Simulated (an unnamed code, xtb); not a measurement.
# Relative energy of two structures of AgH4SiSn

We compare a, `[Ag][SiH2][SnH2]`, a doublet, with b, a doublet given by its coordinates. Both are isolated molecules in the gas phase, relaxed with PBE-D3(BJ)/def2-SVP; the shapes shown needn't be the lowest conformers.

a (Å):

```xyz
7

Ag   -2.3820    1.9496    1.0047
Si   -0.5353    0.4684    1.3492
Sn    1.2446    0.9839   -0.4453
H    -0.9687   -0.9733    1.2405
H     0.0576    0.6516    2.7251
H     1.7417    2.6600   -0.3479
H     0.5658    0.8001   -2.0488
```

b (Å):

```xyz
7

Ag   -0.9341    1.8151    1.4822
Si   -0.6992   -0.1722   -0.0831
Sn    1.0957    1.8457   -0.3595
H    -0.7876    3.3242    2.1400
H    -0.1392   -1.5375    0.2360
H    -1.7049   -0.3420   -1.1956
H     2.1279    1.1915    0.9570
```

Close contacts (Å): Ag1–Si2 2.54, Ag1–Sn3 2.74, Si2–Sn3 2.71, Ag1–H4 1.65, Si2–H5 1.51, Si2–H6 1.51, Sn3–H7 1.80.

Question: Estimate E(b) − E(a) at the level CCSD(T)/def2-SVP.

Answer: Calculated at CCSD(T)/def2-SVP: E(b) − E(a) = +64.5 kJ/mol, so structure a lies lower.

The same difference at several levels:

```tsv
level	geometry	E(b) − E(a) (kJ/mol)	departure from the last row (kJ/mol)	job, with rough time for the two
PBE-D3(BJ)/def2-SVP	PBE-D3(BJ)/def2-SVP	+40.0	−24.5	optimisation, 50 s
HF/def2-SVP	PBE-D3(BJ)/def2-SVP	+134.1	+69.7	part of the CCSD(T) run
MP2/def2-SVP	PBE-D3(BJ)/def2-SVP	+74.9	+10.4	part of the CCSD(T) run
CCSD(T)/def2-SVP	PBE-D3(BJ)/def2-SVP	+64.5		single point, 90 s
```

The levels shown agree on the order. The largest departure from CCSD(T)/def2-SVP is that of HF/def2-SVP, 69.7 kJ/mol. Levels run at GFN2-xTB geometries aren't shown.

With harmonic frequencies from PBE-D3(BJ)/def2-SVP (ideal gas, rigid rotor, one conformer each, 298.15 K, 1 atm): on the last row, ΔE + ΔZPE = +58.3 kJ/mol. A mode under 50 cm⁻¹ makes harmonic enthalpies and free energies unreliable, so none is given.

Open shells are spin-unrestricted, with notable spin contamination under HF/def2-SVP, MP2/def2-SVP, CCSD(T)/def2-SVP. The correlated steps freeze 9 core orbitals; the filled d shell of Sn is correlated; the last core shell of Ag is correlated, in a basis made for valence electrons. Atoms past krypton carry core potentials in the def2 sets and no spin–orbit term is included. Codes used: unnamed code; the last row on 2 threads of Intel(R) Xeon(R) Processor @ 2.70GHz on a shared host.
